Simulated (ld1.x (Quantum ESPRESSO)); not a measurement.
## Scattering properties, TM potential for Te (Z = 52)

ld1.x (Quantum ESPRESSO) 7.5 input, shortened:

```
&input
   title='Te', zed=52., rel=2, dft='PBE', iswitch=3,
   config='[Kr] 4d10 5s2 5p3.5', rel_dist='average'
 /
 &inputp
   pseudotype=2, tm=.true., lloc=-1, rcloc=1.95,
   nlcc=.false.
 /
3
5S  1  0   2.00   0.00  1.55  1.55  0.0
5P  2  1   3.50   0.00  2.05  2.05  0.0
4D  3  2  10.00   0.00  1.05  1.05  0.0
 &test
   configts(1)='4d10 5s2 5p3.5'
 /
```

Open shells are filled in proportion to 2j + 1 (rel_dist='average').

The phase is arctan(r·u′/u) with u = r·R(r), unwrapped; energies in Ry, scanned from -5 to 5 Ry. A pole is an energy at which the radial function vanishes at the test radius. The pseudo phase is shifted by a multiple of π to meet the all-electron one at the reference energy, and phase errors are pseudo minus all-electron; the curves can meet again beyond the range given. Levels narrower than the energy grid can be missing from the lists of poles.

Q: For each channel, where are the poles, and over which energies does the pseudopotential scatter like the atom?

A:

| channel | radius (bohr) | reference energy (Ry) | poles, all-electron | poles, pseudo | unbroken range about the reference energy with phases within 0.05 rad | phase error 1 Ry above the reference energy (rad) |
| --- | --- | --- | --- | --- | --- | --- |
| s | 2.24 | -1.41 | 0.74 | 0.08, 1.46 | below -0.1 | -0.022 |
| p1/2 | 2.24 | -0.76 | 2.16 | 1.78 | below 2.3 | -0.010 |
| p3/2 | 2.24 | -0.69 | 2.49 | 1.92 | below 1.9 | -0.014 |
| d3/2 | 2.24 | -3.44 | -3.34 | -3.34 | below 0.1 | +0.003 |
| d5/2 | 2.24 | -3.33 | -3.22 | -3.22 | below 0.2 | +0.003 |

Phases in the d3/2 channel:

```
E (Ry)  all-electron  pseudo
 -5.00         1.343   1.344
 -4.48         1.315   1.317
 -3.96         1.247   1.248
 -3.44        -1.319  -1.318
 -2.92        -1.751  -1.750
 -2.40        -1.809  -1.806
 -1.88        -1.852  -1.847
 -1.36        -1.900  -1.892
 -0.84        -1.964  -1.950
 -0.32        -2.059  -2.033
  0.20        -2.225  -2.168
  0.72        -2.561  -2.419
  1.24        -3.239  -2.929
  1.76        -3.930  -3.647
  2.28        -4.277  -4.116
  2.80        -4.448  -4.347
  3.32        -4.546  -4.473
  3.84        -4.610  -4.551
  4.36        -4.657  -4.606
  4.88        -4.694  -4.646
```

The run behind this took 4.6 s (wall time) on one thread (processor not recorded).
